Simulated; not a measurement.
Isoelectronic series with 37 electrons, each ion in its NIST ground configuration. Calculated with a radial shooting solver on a logarithmic mesh with Libxc functionals: scalar-relativistic Kohn-Sham, PBE, spin-polarised, spherical densities, point nucleus; open shells are filled with parallel spins first (spin-orbit coupling, left out, can overturn this in heavy ions). Total energies (hartree) and mean radii <r> (bohr) (* marks an orbital that is empty in some or all of the ions):

| ion | configuration | E (hartree) | 4d down* | 4d up | 4p down | 4p up | 4s down |
|---|---|---|---|---|---|---|---|
| Np56+ | [Kr] 4d1 | -26323.4263 | 0.2981 | 0.2981 | 0.3012 | 0.3011 | 0.2874 |
| Pu57+ | [Kr] 4d1 | -27010.2511 | 0.2937 | 0.2936 | 0.2967 | 0.2966 | 0.2827 |
| Am58+ | [Kr] 4d1 | -27709.2396 | 0.2894 | 0.2893 | 0.2923 | 0.2922 | 0.2781 |
| Cm59+ | [Kr] 4d1 | -28420.6367 | 0.2852 | 0.2851 | 0.2880 | 0.2880 | 0.2736 |
| Bk60+ | [Kr] 4d1 | -29144.7007 | 0.2811 | 0.2810 | 0.2839 | 0.2838 | 0.2692 |
| Cf61+ | [Kr] 4d1 | -29881.7051 | 0.2771 | 0.2771 | 0.2798 | 0.2798 | 0.2649 |
| Es62+ | [Kr] 4d1 | -30631.9394 | 0.2732 | 0.2732 | 0.2759 | 0.2759 | 0.2607 |
| Fm63+ | [Kr] 4d1 | -31395.7107 | 0.2695 | 0.2694 | 0.2721 | 0.2720 | 0.2566 |
| Md64+ | [Kr] 4d1 | -32173.3453 | 0.2658 | 0.2658 | 0.2683 | 0.2683 | 0.2525 |
| No65+ | [Kr] 4d1 | -32965.1905 | 0.2622 | 0.2622 | 0.2646 | 0.2646 | 0.2485 |
| Lr66+ | [Kr] 4d1 | -33771.6168 | 0.2588 | 0.2587 | 0.2611 | 0.2610 | 0.2447 |
| Rf67+ | [Kr] 4d1 | -34593.0197 | 0.2554 | 0.2553 | 0.2576 | 0.2575 | 0.2408 |
| Db68+ | [Kr] 4d1 | -35429.8229 | 0.2521 | 0.2520 | 0.2541 | 0.2541 | 0.2371 |
| Sg69+ | [Kr] 4d1 | -36282.4811 | 0.2488 | 0.2488 | 0.2508 | 0.2508 | 0.2334 |
| Bh70+ | [Kr] 4d1 | -37151.4833 | 0.2457 | 0.2457 | 0.2475 | 0.2475 | 0.2298 |
| Hs71+ | [Kr] 4d1 | -38037.3568 | 0.2426 | 0.2426 | 0.2443 | 0.2443 | 0.2262 |

Timing: 16 timed runs behind this needed 0.29 to 5.5 s of wall time each (median 0.3 s), on one thread of Arm Neoverse N1. The hosts were shared with other jobs.
